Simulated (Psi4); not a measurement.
C$_{4}$H$_{5}$, doublet, geometry from GFN2-xTB.

Psi4 was given this input:
```
memory 2 GB

molecule mol {
0 2
  C     0.036436    1.135232    0.300912
  C     0.063321   -1.140754    0.274404
  C     0.784348    0.013059   -0.325761
  C    -0.657227   -0.002615   -0.442038
  H    -0.059110    1.197184    1.381706
  H     0.070776    2.094855   -0.195781
  H    -0.030438   -1.230098    1.353436
  H     0.120179   -2.087472   -0.244492
  H    -1.462673   -0.004000   -1.139967
}

set basis cc-pvdz
set reference uhf
set cc_type df
set mp2_type df
set scf_type df

energy('mp2')
print_variables()
```

Problem. What does this run give for the SCF-reference <S^2>, number of basis functions, total energy, nuclear repulsion energy, MP2 correlation energy?

Solution. 
The SCF-reference <S^2> comes out as 0.760 and the number of basis functions is 81. The total energy is -154.7580 Eh, the nuclear repulsion energy is 108.5272 Eh and the MP2 correlation energy is -0.5289 Eh.

These values belong to the state on which the SCF converged, which isn't shown to be the lowest.
